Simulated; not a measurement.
Reaction (ligand exchange at the Si–C bond): `O[SiH](O)C[SiH2]F` + `N[SiH](Cl)Cl` → `O[SiH](O)N[SiH](Cl)Cl` + `C[SiH2]F`

Isolated molecules relaxed with PBE0-D4/def2-TZVP; ΔE leaves out vibrations. CBS: MP2 limit from def2 TZ/QZ plus the TZ coupled-cluster correction, frozen cores. DFT in def2-TZVPP. B3LYP here is the variant with VWN-RPA as its local correlation; programs differ in this. Each species was taken in one conformer, which may not be the lowest.

```csv
level,ΔE (eV)
B3LYP-D4,-0.63
MP2/CBS(def2),-0.63
```

Question: What does CCSD(T)/CBS give? (An estimate is asked.)

Answer: Computed: -0.62 eV. The listed levels differ from it by -0.01, -0.01 eV.

Largest T1 diagnostic among the species: 0.011.

From PBE to PBE0 (25 % exact exchange), in def2-TZVPP and without D4, ΔE moves by −0.04 eV. In def2-TZVPP, CCSD(T) changes the Hartree–Fock value by +0.10 eV (the triples alone add +0.01 eV) and MP2 changes it by +0.09 eV.

CCSD(T)/CBS has its own doubt, a few kJ/mol and more with outer-core shells, so smaller differences from it don't rank the levels.

Wall-clock times of runs on species here: PBE0-D4/def2-TZVP vibrational analysis (2 runs), 59 to 90 s each. They ran on 2 threads of AMD EPYC 7R13. Shared hosts; development build.
